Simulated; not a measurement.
Problem. The polonium ion Po13+ is in [Xe] 4f14 5d(3/2: 3, 5/2: 0). Calculated with a radial shooting solver on a logarithmic mesh with Libxc functionals: Dirac Kohn-Sham, relativistic LDA (MacDonald-Vosko exchange, VWN5 correlation), spin-unpolarised, spherical densities, finite nucleus; Fermi nuclear charge, rms radius of each element as measured or else 0.836 A^(1/3) + 0.57 fm. Sub-shells are occupied by j as written (lower j first in brackets). One electron is removed from 5s1/2, 5p1/2, 5p3/2, 5d3/2 in turn, with full relaxation. Which removal costs least, and what does each cost?

Solution. 5d3/2 258.67 eV; 5p3/2 330.97 eV; 5p1/2 362.77 eV; 5s1/2 410.04 eV. The 5d3/2 electron leaves first.

Timing: 5 timed runs behind this took 0.2 s of wall time each, on one thread (processor not recorded).
